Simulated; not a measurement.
PBE against PBE0 for C3H9OSi (SMILES CO[Si](C)C), multiplicity 2. Each level is taken at its own relaxed geometries (where no basis is named, def2-TZVP; DFT functionals carry a dispersion term only where D3 is named).

The structure compared is the lowest at PBE0 among those that both levels reach and that pass the checks made (modes over 15 cm⁻¹, clear bonding, no singlet with degenerate open orbitals and, where defined, T1 under 0.022 for singlets or 0.03 for open shells and <S²> within 0.1 of the pure value). Its geometry at PBE0:

```xyz
14

C      2.0760    -0.9137     0.2203
O      1.2070     0.1745     0.4084
Si    -0.1277     0.4873    -0.5186
C     -0.9436     1.9672     0.2801
C     -1.2772    -0.9994    -0.5619
H      1.5648    -1.8717     0.3706
H      2.8838    -0.8386     0.9511
H      2.5174    -0.9102    -0.7831
H     -1.8351     2.2649    -0.2766
H     -1.2401     1.7257     1.3062
H     -0.2602     2.8176     0.3134
H     -1.5791    -1.2776     0.4540
H     -0.8081    -1.8666    -1.0312
H     -2.1778    -0.7594    -1.1328
```
Charge 0, spin multiplicity 2.

```json
[
 {"quantity": "CO[C](C)[SiH3] (C1) above CO[Si](C)C (C1) (kcal/mol)", "PBE": "48.3", "PBE0": "49.4", "PBE − PBE0": "-1.1"},
 {"quantity": "mean C–H bond (Å)", "PBE": "1.101", "PBE0": "1.094", "PBE − PBE0": "+0.007"},
 {"quantity": "mean C–Si bond (Å)", "PBE": "1.888", "PBE0": "1.874", "PBE − PBE0": "+0.014"},
 {"quantity": "mean O–C bond (Å)", "PBE": "1.422", "PBE0": "1.405", "PBE − PBE0": "+0.017"},
 {"quantity": "mean O–Si bond (Å)", "PBE": "1.676", "PBE0": "1.655", "PBE − PBE0": "+0.021"},
 {"quantity": "highest mode (cm⁻¹)", "PBE": "3066", "PBE0": "3146", "PBE − PBE0": "-80"},
 {"quantity": "harmonic zero-point energy (kcal/mol)", "PBE": "70.21", "PBE0": "72.44", "PBE − PBE0": "-2.22"}
]
```

Energy differences are electronic, without zero-point terms. The ab initio and DFT runs are unrestricted. Only some starts were tried; other isomers or loose complexes may lie lower. Modes are matched by rank, not by symmetry. 

PBE0 is itself an approximate functional, so these are differences between two approximations. Differences are taken before rounding.
Like structures have the same bonds, angles within 12° and torsions within 30°; open shells and d-metal species must also agree within 0.045 Å and 12 % in the top mode, and such a diatomic may not be both longer by over 0.015 Å and stiffer by over 3 % at one level, to screen out the grossest mismatches of electronic state.
Bonds are judged by distance (1.2 times the sum of covalent radii, 1.32 for bridging hydrogen, 1.5 where pieces are held stiffly; atoms across a flat four-ring of two O, N, S or halogen bridges, and doubly bridged s-block atoms, are not joined).
